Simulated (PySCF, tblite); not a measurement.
Isomers of [C6H12P]+ (charge +1). Computed values, GFN2-xTB/tblite, gas phase, harmonic and unscaled. Against measured fundamentals such values can be off by several per cent, at times by over 20. Modes of hydrogen on phosphorus can be 10 to 20 % off. One conformer each.

Electronic energies: PBE0/pcSseg-1 single points on the GFN2-xTB geometries (PySCF, gas phase).

```
               SMILES  electronic energy, lowest = 0 (kcal/mol)
C1C[P@H+]2CC[C@@H]1C2                                       0.0
     C#CC[P@@H+](C)CC                                      44.9
   CC1=C[P@@H+]1C(C)C                                      49.4
     CCC1=C[P@@H+]1CC                                      51.3
      C#C[P+](C)(C)CC                                      34.6
```

Q: How do GFN2-xTB zero-point energies change the relative energies?

A: 
```json
{"SMILES": "C1C[P@H+]2CC[C@@H]1C2", "ZPE (kcal/mol)": "103.5", "of it from modes above 1550 cm⁻¹": "50.6", "electronic (kcal/mol)": "0.0", "with ZPE, lowest = 0 (kcal/mol)": "0.0", "lowest mode (cm⁻¹)": "112", "rings": "2"}
{"SMILES": "C#C[P+](C)(C)CC", "ZPE (kcal/mol)": "98.7", "of it from modes above 1550 cm⁻¹": "55.2", "electronic (kcal/mol)": "34.6", "with ZPE, lowest = 0 (kcal/mol)": "29.8", "lowest mode (cm⁻¹)": "56", "rings": "0"}
{"SMILES": "C#CC[P@@H+](C)CC", "ZPE (kcal/mol)": "98.0", "of it from modes above 1550 cm⁻¹": "54.2", "electronic (kcal/mol)": "44.9", "with ZPE, lowest = 0 (kcal/mol)": "39.5", "lowest mode (cm⁻¹)": "52", "rings": "0"}
{"SMILES": "CC1=C[P@@H+]1C(C)C", "ZPE (kcal/mol)": "98.9", "of it from modes above 1550 cm⁻¹": "53.4", "electronic (kcal/mol)": "49.4", "with ZPE, lowest = 0 (kcal/mol)": "44.8", "lowest mode (cm⁻¹)": "32", "rings": "1"}
{"SMILES": "CCC1=C[P@@H+]1CC", "ZPE (kcal/mol)": "99.2", "of it from modes above 1550 cm⁻¹": "53.3", "electronic (kcal/mol)": "51.3", "with ZPE, lowest = 0 (kcal/mol)": "47.1", "lowest mode (cm⁻¹)": "34", "rings": "1"}
```

The zero-point energies span 5.5 kcal/mol, from `C#CC[P@@H+](C)CC` to `C1C[P@H+]2CC[C@@H]1C2`. The order is unchanged.

Q: And how do the electronic energies of GFN2-xTB itself compare?

A: `C1C[P@H+]2CC[C@@H]1C2` 0.0; `C#C[P+](C)(C)CC` 45.1; `C#CC[P@@H+](C)CC` 48.6; `CC1=C[P@@H+]1C(C)C` 65.4; `CCC1=C[P@@H+]1CC` 66.8 kcal/mol, lowest = 0. Against the energies above, taken from the same isomer `C1C[P@H+]2CC[C@@H]1C2`, the largest difference is 16.0 kcal/mol.

Q: What do entropy and thermal enthalpy add at 298.15 K and 1 bar (rigid rotor, harmonic oscillator, one conformer each)?

A: 
```json
{"SMILES": "C1C[P@H+]2CC[C@@H]1C2", "point group": "Cs", "symmetry number": "1", "S (cal/(mol K))": "80.1", "H − H(0) (kcal/mol)": "4.79", "ZPE + H − H(0) − TS (kcal/mol)": "84.4"}
{"SMILES": "C#C[P+](C)(C)CC", "point group": "C1", "symmetry number": "1", "S (cal/(mol K))": "100.2", "H − H(0) (kcal/mol)": "7.44", "ZPE + H − H(0) − TS (kcal/mol)": "76.3"}
{"SMILES": "C#CC[P@@H+](C)CC", "point group": "C1", "symmetry number": "1", "S (cal/(mol K))": "99.5", "H − H(0) (kcal/mol)": "7.16", "ZPE + H − H(0) − TS (kcal/mol)": "75.5"}
{"SMILES": "CC1=C[P@@H+]1C(C)C", "point group": "C1", "symmetry number": "1", "S (cal/(mol K))": "99.3", "H − H(0) (kcal/mol)": "7.06", "ZPE + H − H(0) − TS (kcal/mol)": "76.3"}
{"SMILES": "CCC1=C[P@@H+]1CC", "point group": "C1", "symmetry number": "1", "S (cal/(mol K))": "100.1", "H − H(0) (kcal/mol)": "6.97", "ZPE + H − H(0) − TS (kcal/mol)": "76.3"}
```

Wall-clock times with 19 atoms in the input, where recorded: PBE0/pcSseg-1 NMR shielding in PySCF (5 runs), 20 to 86 s each. They ran on one thread of various Arm Neoverse and Intel Xeon processors (where recorded). The times give a sense of scale. Some hosts were shared with other jobs.
